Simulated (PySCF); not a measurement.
Vertical ionisation of several complexes

Computed with PySCF 2.14.0, PBE0, def2-SVP on the ligands and scalar-relativistic core potentials on the metal (def2; Stuttgart 1997 for actinides; CRENBL for Ra), no spin-orbit coupling, vacuum. One electron is taken off at the relaxed geometry; the lower of the one or two spin states computed is given. Charges are Mulliken's.

The compounds:

```json
{"compound": "[Y(CN)2]+", "state": "singlet", "point group": "C2v", "M–first ligand (Å)": "2.224"}
{"compound": "[LuF2]+", "state": "singlet", "point group": "C2v", "M–first ligand (Å)": "1.867"}
{"compound": "[YI2]+", "state": "singlet", "point group": "C2v", "M–first ligand (Å)": "2.699"}
{"compound": "[Hf(NH2)3(H2O)]+", "state": "singlet", "point group": "Cs", "M–first ligand (Å)": "2.002"}
{"compound": "[Bi(OH)2]+", "state": "singlet", "point group": "C2v", "M–first ligand (Å)": "2.015"}
{"compound": "[Y(ox)]+", "state": "singlet", "point group": "C2v", "M–first ligand (Å)": "1.974"}
```

(1) Order them by vertical ionisation energy, lowest first.
A. [LuF2]+
B. [Bi(OH)2]+
C. [Y(CN)2]+
D. [Y(ox)]+
E. [Hf(NH2)3(H2O)]+
F. [YI2]+

(2) What are the other results?

One start shape was tried for each compound. Distances are means of the shortest metal–ligand contacts. Open shells may have lower solutions than those found. Ligands: ox oxalate.

Results:

(1) E (13.48 eV), F (13.85 eV), D (14.35 eV), C (16.35 eV), B (16.71 eV), A (19.23 eV).

(2) 
| compound | ionisation energy (eV) | −ε(HOMO) (eV) | state after | change of charge on M (e) | spin on M after (e) |
| --- | --- | --- | --- | --- | --- |
| [Y(CN)2]+ | 16.35 | 14.27 | doublet | 0.28 | -0.01 |
| [LuF2]+ | 19.23 | 16.39 | doublet | 0.36 | -0.08 |
| [YI2]+ | 13.85 | 11.98 | doublet | 0.20 | -0.14 |
| [Hf(NH2)3(H2O)]+ | 13.48 | 11.58 | doublet | 0.21 | -0.18 |
| [Bi(OH)2]+ | 16.71 | 14.44 | doublet | 0.43 | -0.02 |
| [Y(ox)]+ | 14.35 | 12.15 | doublet | 0.28 | 0.01 |

Cost: 18 timed runs behind this (inputs of 3 to 13 atoms) needed 1.2 s to 2.5 min of wall time each (median 11 s), on 2 threads of various Arm Neoverse and Intel Xeon processors. The hosts were shared, so the times are rough.
